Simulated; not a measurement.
`C[Se][SiH2]O` + H₂ → `C[Se][SiH3]` + H₂O  (hydrogenolysis of the Si–O bond)

Calculated with an electronic-structure code (gas phase, PBE0-D4/def2-TZVP geometries, no zero-point term in ΔE). CCSD(T)/CBS is the MP2 limit (def2-TZVPP, def2-QZVPP) plus CCSD(T) − MP2 in def2-TZVPP, frozen cores. This one scheme is used for every species. DFT in def2-TZVPP. B3LYP here is the variant with VWN-RPA as its local correlation; programs differ in this. For Se outer-core shells are correlated without core-valence functions, which leaves a few kJ/mol of doubt a bond. Scalar relativity is left out up to krypton. Each species was taken in one conformer, which may not be the lowest.

**Question.** Is it downhill or uphill in electronic energy at CCSD(T)/CBS, and by how much? (An estimate is asked.)

**Answer.** The program gave: Uphill: ΔE = +70.1 kJ/mol.

**Question.** What do these levels give: r2SCAN-D4, ωB97M-V, B2PLYP, PBE, B3LYP, MP2/def2-TZVPP, CCSD/def2-TZVPP, CCSD(T)/def2-TZVPP, HF/def2-QZVPP, MP2/def2-QZVPP, SCS-MP2/def2-QZVPP, HF/CBS(def2)? (An estimate is asked.)

**Answer.** The program gave: r2SCAN-D4 76.1, ωB97M-V 72.8, B2PLYP 71.4, PBE 63.3, B3LYP 67.0, MP2/def2-TZVPP 76.1, CCSD/def2-TZVPP 66.6, CCSD(T)/def2-TZVPP 69.1, HF/def2-QZVPP 63.7, MP2/def2-QZVPP 76.9, SCS-MP2/def2-QZVPP 73.8, HF/CBS(def2) 63.8 kJ/mol.

Largest T1 diagnostic among the species: 0.010.

The D4 term adds +5.6 kJ/mol with B3LYP and +3.0 kJ/mol with PBE0; it sums over pairs of atoms, weighted by their polarisabilities, and B3LYP, whose exchange is more repulsive, gets the larger term. In def2-TZVPP, CCSD(T) changes the Hartree–Fock value by +5.8 kJ/mol (the triples alone add +2.5 kJ/mol) and MP2 changes it by +12.9 kJ/mol.

Wall-clock times of runs on species here (2 to 10 atoms): B97M-V/def2-TZVPP single point (3 runs), 0.15 to 22 s each on 2 threads; PBE0-D4/def2-TZVPP single point (4 runs), 0.05 to 7 s each on 2 to 4 threads; wB97M-V/def2-TZVPP single point (4 runs), 0.15 to 26 s each on 2 to 4 threads; CCSD(T)/def2-TZVPP single point (4 runs), 0.1 s to 2.9 min each on 2 to 4 threads. The processor was Arm Neoverse V2 (where recorded). Some hosts were shared, and the program was a development build.
